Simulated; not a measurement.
Reactions of CH$_{6}$Cl$_{2}$Si$_{2}$ (`[SiH3]C([SiH3])(Cl)Cl`).

Calculated with an electronic-structure code (gas phase, PBE0-D4/def2-TZVP geometries, no zero-point term in ΔE). CCSD(T)/CBS is the MP2 limit (def2-TZVPP, def2-QZVPP) plus CCSD(T) − MP2 in def2-TZVPP, frozen cores. Functionals use def2-TZVPP. B3LYP here is the variant with VWN-RPA as its local correlation; programs differ in this. def2 core potentials past Kr. For Br, Ge, Te outer-core shells are correlated without core-valence functions, which leaves a few kJ/mol of doubt a bond. Scalar relativity is left out up to krypton. Each species was taken in one conformer, which may not be the lowest.

```
                                                                                  reaction  CCSD(T)/CBS(def2) (eV)
`[SiH3]C([SiH3])(Cl)Cl` + `[OH][Al]([OH])[F]` → `[OH][Al]([F])[O][SiH3]` + `[SiH3]C(Cl)Cl`                       ?
              `[SiH3]C([SiH3])(Cl)Cl` + `[SH][GeH3]` → `[SiH3][S][GeH3]` + `[SiH3]C(Cl)Cl`                       ?
                 `[SiH3]C([SiH3])(Cl)Cl` + `O[SiH2]F` → `F[SiH2]O[SiH3]` + `[SiH3]C(Cl)Cl`                   -1.08
                         `[SiH3]C([SiH3])(Cl)Cl` + `CCBr` → `[SiH3]CCBr` + `[SiH3]C(Cl)Cl`                    0.08
           `[SiH3]C([SiH3])(Cl)Cl` + `OB(O)[SiH3]` → `OB([SiH3])O[SiH3]` + `[SiH3]C(Cl)Cl`                   -1.05
             `[SiH3]C([SiH3])(Cl)Cl` + `C[SiH](O)S` → `C[SiH](S)O[SiH3]` + `[SiH3]C(Cl)Cl`                   -1.08
  `[SiH3]C([SiH3])(Cl)Cl` + `[CH2]1[NH][AlH]1` → `[SiH3][N]1[CH2][AlH]1` + `[SiH3]C(Cl)Cl`                   -0.74
                   `[SiH3]C([SiH3])(Cl)Cl` + `BC(=C)O` → `C=C(O)B[SiH3]` + `[SiH3]C(Cl)Cl`                       ?
               `[SiH3]C([SiH3])(Cl)Cl` + `NN[SiH3]` → `NN([SiH3])[SiH3]` + `[SiH3]C(Cl)Cl`                   -0.58
                   `[SiH3]C([SiH3])(Cl)Cl` + `OC[TeH]` → `[SiH3]OC[TeH]` + `[SiH3]C(Cl)Cl`                   -0.89
```

Task: Fill in the missing values. (Best estimate.)

Result: the program gave: `[SiH3]C([SiH3])(Cl)Cl` + `[OH][Al]([OH])[F]` → `[OH][Al]([F])[O][SiH3]` + `[SiH3]C(Cl)Cl`: -1.12 eV; `[SiH3]C([SiH3])(Cl)Cl` + `[SH][GeH3]` → `[SiH3][S][GeH3]` + `[SiH3]C(Cl)Cl`: -0.67 eV; `[SiH3]C([SiH3])(Cl)Cl` + `BC(=C)O` → `C=C(O)B[SiH3]` + `[SiH3]C(Cl)Cl`: +0.14 eV.

Largest T1 diagnostic: 0.015, for `[CH2]1[NH][AlH]1`.

Wall times of runs on species here (6 to 13 atoms): PBE0-D4/def2-TZVPP single point (22 runs), 1.4 to 15 s each; MP2/def2-QZVPP single point (22 runs), 7.5 to 74 s each; PBE0-D4/def2-TZVP relaxation (22 runs), 8.5 s to 6.5 min each; CCSD(T)/def2-TZVPP single point (22 runs), 11 s to 6.6 min each; PBE0-D4/def2-TZVP vibrational analysis (17 runs), 33 s to 6.5 min each. They ran on 2 to 4 threads of various Arm Neoverse and Intel Xeon processors (where recorded). Some hosts were shared, so the times are rough. The program was a development build.
